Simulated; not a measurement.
Hs3+, 105 electrons, occupied as [Rn] 5f13.5 6d4 7s1.5 (fractional occupations, a model configuration).

Calculated with a radial shooting solver on a logarithmic mesh with Libxc functionals: Dirac Kohn-Sham, BLYP, spin-unpolarised, spherical densities, point nucleus; open shells fill j = l - 1/2 first.

Energy parts (eV):
part                       energy
total                 -1169110.80
kinetic                1633198.80
electron-nucleus      -3202288.79
Hartree                 417807.20
exchange-correlation    -17828.00

Orbitals (lengths in bohr, moments of r in powers of bohr):
| orbital | occ. | eigenvalue (eV) | <r^4> |
|---|---|---|---|
| 1s1/2 | 2 | -174545.2 | 7.714e-08 |
| 2s1/2 | 2 | -34870.46 | 9.519e-06 |
| 2p1/2 | 2 | -33742.38 | 5.137e-06 |
| 2p3/2 | 4 | -24873.55 | 0.00001386 |
| 3s1/2 | 2 | -9260.920 | 0.0003421 |
| 3p1/2 | 2 | -8759.413 | 0.0002816 |
| 3p3/2 | 4 | -6631.901 | 0.0005763 |
| 3d3/2 | 4 | -5912.190 | 0.0003496 |
| 3d5/2 | 6 | -5534.028 | 0.0004209 |
| 4s1/2 | 2 | -2609.124 | 0.006499 |
| 4p1/2 | 2 | -2375.418 | 0.006378 |
| 4p3/2 | 4 | -1778.321 | 0.01186 |
| 4d3/2 | 4 | -1432.391 | 0.01141 |
| 4d5/2 | 6 | -1332.816 | 0.01330 |
| 4f5/2 | 6 | -877.7547 | 0.01129 |
| 4f7/2 | 8 | -848.9248 | 0.01212 |
| 5s1/2 | 2 | -673.4218 | 0.09765 |
| 5p1/2 | 2 | -573.1432 | 0.1094 |
| 5p3/2 | 4 | -407.3171 | 0.2043 |
| 5d3/2 | 4 | -266.2761 | 0.2833 |
| 5d5/2 | 6 | -242.4271 | 0.3348 |
| 6s1/2 | 2 | -138.6849 | 1.883 |
| 6p1/2 | 2 | -105.0093 | 2.656 |
| 5f5/2 | 6 | -79.5229 | 0.9125 |
| 5f7/2 | 7.5 | -74.9597 | 1.015 |
| 6p3/2 | 4 | -73.2908 | 5.780 |
| 6d3/2 | 4 | -36.3612 | 18.42 |
| 7s1/2 | 1.5 | -34.0212 | 54.39 |
| 6d5/2 | 0 | -33.7640 | 22.87 |

The highest occupied level is 7s1/2 at -34.021 eV. Summed over all electrons, <r^2> = 56.27 bohr^2, which gives a Langevin (diamagnetic) susceptibility term of -44.6 x 10^-6 cm^3/mol. The density falls to 0.001 e/bohr^3 at r = 3.81 bohr.

Cost: the run behind this needed 0.24 s on one thread (processor not recorded).
